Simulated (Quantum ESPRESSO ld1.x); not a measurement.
Co18+, configuration [He] 2s2 2p5. Method: scalar-relativistic Kohn-Sham, PW91, spin-unpolarised, spherical densities, point nucleus; computed with ld1.x of Quantum ESPRESSO 7.5.

Unscreened Slater integrals over Kohn-Sham orbitals (eV).

integral,value
"F0(2p,2p)",114.75
"F2(2p,2p)",54.463
"F0(2p,2s)",105.31
"G1(2p,2s)",60.336
"F0(2p,1s)",156.55
"G1(2p,1s)",27.563
"F0(2s,2s)",99.276
"F0(2s,1s)",139.33
"G0(2s,1s)",13.128
"F0(1s,1s)",456.23

Derived for the open shells (J is the average intra-shell exchange parameter used in DFT+U). 2p: J = F2/5 = 10.89 eV.

Timing: the run behind this took 1.6 s of wall time on one thread (processor not recorded).
